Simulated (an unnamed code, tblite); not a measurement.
Cost and result up the ladder for `CCC(CC(F)(F)C(C)(F)F)S(C)(=O)=O` (29 atoms). The state is a singlet with charge 0. Geometry: r2SCAN-D4/def2-SVP.

Cartesian coordinates in Å:
```
C 1.6305 -0.6271 -2.6178
C 2.0910 -0.7008 -1.1659
C 0.9560 -0.4399 -0.1670
C 0.5381 1.0296 -0.1744
C -0.8259 1.4266 0.3443
F -1.0231 2.7415 0.0290
F -0.9006 1.3435 1.7067
C -2.0332 0.6444 -0.2170
C -3.3683 1.2818 0.0333
F -1.8236 0.4736 -1.5557
F -2.0065 -0.6084 0.3457
S 1.5752 -0.9519 1.5082
C 0.1416 -1.5057 2.4331
O 2.1221 0.2458 2.1666
O 2.4154 -2.1456 1.3156
H 0.8220 -1.3498 -2.8147
H 1.2579 0.3709 -2.8989
H 2.4647 -0.8642 -3.2954
H 2.9065 0.0200 -0.9755
H 2.5056 -1.6980 -0.9557
H 0.1170 -1.1203 -0.3856
H 1.2734 1.6180 0.3998
H 0.5601 1.3891 -1.2142
H -4.1508 0.6059 -0.3380
H -3.4271 2.2442 -0.4893
H -3.5014 1.4433 1.1114
H -0.5729 -0.6857 2.5548
H -0.3024 -2.3654 1.9147
H 0.5587 -1.8151 3.4019
```

The unnamed code on 4 threads of Arm Neoverse V2 on a shared host; xTB runs through tblite. Times are rough, summed over both states, and most runs start from the orbitals of an earlier one. PBE0-D4/def2-SVP serves as the yardstick here, not as an exact answer. The other state is a doublet.

The xTB rows come from tblite.

Raw xTB energies of ions are shifted by several eV.

| level | functions | wall time |
| --- | --- | --- |
| GFN2-xTB | 79 | – |
| GFN1-xTB | 93 | – |
| PBE-D4/def2-SVP (with forces) | 284 | 29 s |
| PBE0-D4/def2-SVP | 284 | 68 s |

Q: Estimate what each level gives for the vertical IE (eV).

A: 
```
                        level  vertical IE (eV)  difference from PBE0-D4/def2-SVP (eV)
                     GFN2-xTB             14.03                                   4.11
                     GFN1-xTB             15.42                                   5.50
PBE-D4/def2-SVP (with forces)              9.31                                  -0.60
             PBE0-D4/def2-SVP              9.92                                   0.00
```
